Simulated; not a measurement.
Input: A basis named .json is the Basis Set Exchange file of that set.

Input:
```yaml
crystal:
  periodic: [false, false, false]
  atoms:
    - {symbol: Pb, position_ang: [-0.00870056, 0.01049205, 0.68829151]}
    - {symbol: Cl, position_ang: [0.88299914, 1.00189484, -1.66475882]}
    - {symbol: Cl, position_ang: [-0.84103175, -1.05250355, -1.65523550]}
basis:
  gaussian:
    orbitals: def2-TZVPPD.json
total_charge: -1
magnetization: {spin_polarized: true, initial_magnetization: 1}
correlation: {method: ccsd_t, electrons: outside_noble_gas}
```

**Question.** Which total energy does the run end on?

**Answer.** -1111.49370 Eh (CCSD(T)/def2-TZVPPD). The basis has 158 functions.
